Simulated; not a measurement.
Consider the silylene formation by 1,1-elimination: `C[Si](N)(N)[SiH3]` → `C[SiH3]` + `N[Si]N`.

Isolated molecules relaxed with PBE0-D4/def2-TZVP; ΔE leaves out vibrations. CCSD(T)/CBS is the MP2 limit (def2-TZVPP, def2-QZVPP) plus CCSD(T) − MP2 in def2-TZVPP, frozen cores. This one scheme is used for every species. Functionals use def2-TZVPP. Each species was taken in one conformer, which may not be the lowest.

`C[Si](N)(N)[SiH3]`:

```xyz
15

C     0.069   -0.439   -1.790
Si   -0.156   -0.286    0.062
N    -1.852   -0.416    0.329
N     0.568   -1.502    1.034
Si    0.821    1.730    0.794
H    -0.427    0.377   -2.323
H    -0.346   -1.385   -2.150
H     1.129   -0.411   -2.053
H    -2.222   -0.334    1.262
H    -2.499   -0.055   -0.353
H     1.526   -1.432    1.335
H     0.264   -2.461    0.970
H     0.428    2.862   -0.095
H     2.314    1.676    0.802
H     0.384    2.076    2.177
```

`C[SiH3]`:

Z-matrix (Å, degrees):
```
C
Si 1 1.871
H 1 1.092 2 110.8
H 1 1.092 2 110.8 3 -120.0
H 1 1.092 2 110.8 3 120.0
H 2 1.488 1 110.7 3 -179.9
H 2 1.488 1 110.7 3 -59.9
H 2 1.488 1 110.7 3 60.1
```

`N[Si]N`:

```xyz
7

N     1.313    0.016   -0.099
Si   -0.027    0.980   -0.570
N    -1.314    0.041    0.066
H     2.250    0.303   -0.330
H     1.299   -0.855    0.410
H    -1.254   -0.830    0.571
H    -2.267    0.345   -0.047
```

Task: Is it downhill or uphill in electronic energy at CCSD(T)/CBS, and by how much? (An estimate is asked.)

Result: The calculation gave: Uphill: ΔE = +118.3 kJ/mol.

Task: What do these levels give: PBE-D4, r2SCAN-D4, ωB97X-V, B2PLYP, r2SCAN, PBE0, SCS-MP2/def2-TZVPP, CCSD/def2-TZVPP, MP2/def2-QZVPP, SCS-MP2/def2-QZVPP, HF/CBS(def2), CCSD/CBS(def2)? (An estimate is asked.)

Result: Computed: PBE-D4 122.3, r2SCAN-D4 130.5, ωB97X-V 125.3, B2PLYP 102.6, r2SCAN 126.5, PBE0 120.5, SCS-MP2/def2-TZVPP 110.2, CCSD/def2-TZVPP 110.6, MP2/def2-QZVPP 123.5, SCS-MP2/def2-QZVPP 113.3, HF/CBS(def2) 93.8, CCSD/CBS(def2) 115.5 kJ/mol.

Largest T1 diagnostic among the species: 0.013.

The D4 term adds +20.7 kJ/mol with B3LYP and +11.9 kJ/mol with PBE0; it sums over pairs of atoms, weighted by their polarisabilities, and B3LYP, whose exchange is more repulsive, gets the larger term. From PBE to PBE0 (25 % exact exchange), in def2-TZVPP and without D4, ΔE moves by +11.4 kJ/mol.

B3LYP here is the variant with VWN-RPA as its local correlation; programs differ in this.

Wall times of runs on species here (7 to 15 atoms): PBE-D4/def2-TZVPP single point (3 runs), 0.75 to 2.3 s each on 2 to 4 threads, plus one NVIDIA H100 GPU for one of the runs; r2SCAN-D4/def2-TZVPP single point (3 runs), 1.4 to 2.6 s each on 2 to 4 threads, plus one NVIDIA H100 GPU for one of the runs; PBE0-D4/def2-TZVP relaxation (3 runs), 2.9 to 19 s each on 2 to 4 threads, plus one NVIDIA H100 GPU for one of the runs; PBE0-D4/def2-TZVP vibrational analysis (2 runs), 18 to 27 s each on 4 threads. They ran on various AMD EPYC and Arm Neoverse processors. The hosts and some GPUs were shared with other jobs. The program was a development build.
